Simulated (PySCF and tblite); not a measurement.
Results of a calculation; reference values are marked as such.
## Dynamics report: rotation

System: C₈H₆O₂, numbered as in [cH:1]1[cH:2][o:3][c:4](-[c:5]2[cH:6][cH:7][o:8][cH:9]2)[cH:10]1.

Motion: rotation about the C4–C5 bond (torsion O3–C4–C5–C6 from 180° to 360°, rising). The path came from a restrained scan, a climbing-image band and a saddle search at GFN2-xTB; energies are PBE0/pcSseg-1 + D3(BJ), IEF-PCM dimethylsulfoxide//GFN2-xTB, thermal terms GFN2-xTB. Rate constants are transition-state-theory values, counting equivalent paths, without tunnelling. (PySCF 2.14 with density fitting, tblite 0.8.)

```
 point  symmetry  E(GFN2) kcal/mol  E(DFT) kcal/mol  ZPE change kcal/mol  lowest mode cm⁻¹  dipole D
 start        Cs               0.0              0.0                 0.00                57      1.40
saddle        C1               4.7              4.2                -0.06               66i      0.94
   end        Cs               0.5              0.6                 0.00                55      0.73
```

* Electronic barrier: 4.2 kcal/mol
* Barrier with zero-point energy: 4.1 kcal/mol
* ΔH‡ (298 K): 3.6 kcal/mol
* ΔS‡ (298 K, symmetry apart): -3.3 cal/(mol K)
* Paths: 2 equivalent paths
* End point: a different minimum
* Mean lifetime of the start against this motion at 298 K: 180 ps
* Cost: 100 s on 1 thread of Arm Neoverse V1, shared host (rough), peak memory 1 GiB, launched as `OMP_NUM_THREADS=1 python ens_run.py task.json out`

```tsv
T/K	ΔG‡ kcal/mol	k s⁻¹	ΔG kcal/mol	k back s⁻¹
200	4.3	1.5×10⁸	0.6	7.3×10⁸
250	4.5	1.3×10⁹	0.6	4.7×10⁹
298	4.6	5.5×10⁹	0.6	1.6×10¹⁰
350	4.7	1.6×10¹⁰	0.6	4.1×10¹⁰
400	4.9	3.7×10¹⁰	0.6	8.1×10¹⁰
```

ΔG and ΔG‡ leave out symmetry numbers and mirror images; rates count paths: 2 out, 2 back.
